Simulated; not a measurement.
Neutral curium inside a hard spherical wall (all orbitals vanish at R), configuration held at [Rn] 5f7 6d1 7s2 and not refilled when levels cross. Method: scalar-relativistic Kohn-Sham, LDA (Slater exchange, VWN5 correlation), spin-polarised, spherical densities, finite nucleus; open shells are filled with parallel spins first (spin-orbit coupling, left out, can overturn this in heavy ions); Fermi nuclear charge, rms radius 5.8153 fm; computed with a radial shooting solver on a logarithmic mesh with Libxc functionals. Eigenvalues in eV for spin up, with the zero of energy where the potential of the charges vanishes at infinity; a dash marks a level that is unbound or too diffuse for the functional's potential to be trusted. A positive occupied level is held by the wall or, in an anion where self-interaction has pushed it up, behind a barrier. The pressure on the wall is -dE/dV.

R (bohr) = free: E (hartree) -31184.3666; kinetic (hartree) 37302.102; e(6p) -27.107; e(5f) -8.226; e(7s) -4.956; e(6d) -2.612; e(7p, empty) -1.281; e(7d, empty) -; pressure (GPa) 0
R (bohr) = 20: E (hartree) -31184.3666; kinetic (hartree) 37302.102; e(6p) -27.107; e(5f) -8.226; e(7s) -4.956; e(6d) -2.612; e(7p, empty) -1.280; e(7d, empty) 0.723; pressure (GPa) < 0.0001
R (bohr) = 15: E (hartree) -31184.3666; kinetic (hartree) 37302.102; e(6p) -27.106; e(5f) -8.224; e(7s) -4.955; e(6d) -2.611; e(7p, empty) -1.269; e(7d, empty) 1.173; pressure (GPa) 0.000100
R (bohr) = 12: E (hartree) -31184.3664; kinetic (hartree) 37302.105; e(6p) -27.085; e(5f) -8.204; e(7s) -4.940; e(6d) -2.592; e(7p, empty) -1.201; e(7d, empty) 1.894; pressure (GPa) 0.00360
R (bohr) = 10: E (hartree) -31184.3649; kinetic (hartree) 37302.119; e(6p) -26.989; e(5f) -8.106; e(7s) -4.865; e(6d) -2.507; e(7p, empty) -0.983; e(7d, empty) 3.015; pressure (GPa) 0.0414
R (bohr) = 5: E (hartree) -31184.0676; kinetic (hartree) 37303.602; e(6p) -23.074; e(5f) -3.966; e(7s) 0.446; e(6d) 1.752; e(7p, empty) 8.613; e(7d, empty) 23.188; pressure (GPa) 31.0
R (bohr) = 4: E (hartree) -31183.3827; kinetic (hartree) 37306.609; e(6p) -19.076; e(5f) 0.559; e(7s) 9.247; e(6d) 7.233; e(7p, empty) 22.393; e(7d, empty) 44.690; pressure (GPa) 187
R (bohr) = 3: E (hartree) -31180.0849; kinetic (hartree) 37320.508; e(6p) -6.751; e(5f) 14.052; e(7s) 41.790; e(6d) 25.213; e(7p, empty) 67.047; e(7d, empty) 104.37; pressure (GPa) 1860
R (bohr) = 2.5: E (hartree) -31173.8622; kinetic (hartree) 37344.687; e(6p) 11.296; e(5f) 31.219; e(7s) 90.627; e(6d) 51.257; e(7p, empty) 127.90; e(7d, empty) 178.64; pressure (GPa) 7570
R (bohr) = 2: E (hartree) -31154.5115; kinetic (hartree) 37413.784; e(6p) 59.133; e(5f) 68.237; e(7s) 211.58; e(6d) 117.34; e(7p, empty) 269.93; e(7d, empty) 341.83; pressure (GPa) 39700
R (bohr) = 1.5: E (hartree) -31078.2597; kinetic (hartree) 37665.245; e(6p) 225.26; e(5f) 167.35; e(7s) 568.52; e(6d) 323.15; e(7p, empty) 668.85; e(7d, empty) 773.46; pressure (GPa) 314000

Run times: 11 timed runs behind this needed 0.33 to 0.41 s of wall time each (median 0.35 s), on one thread (processor not recorded).
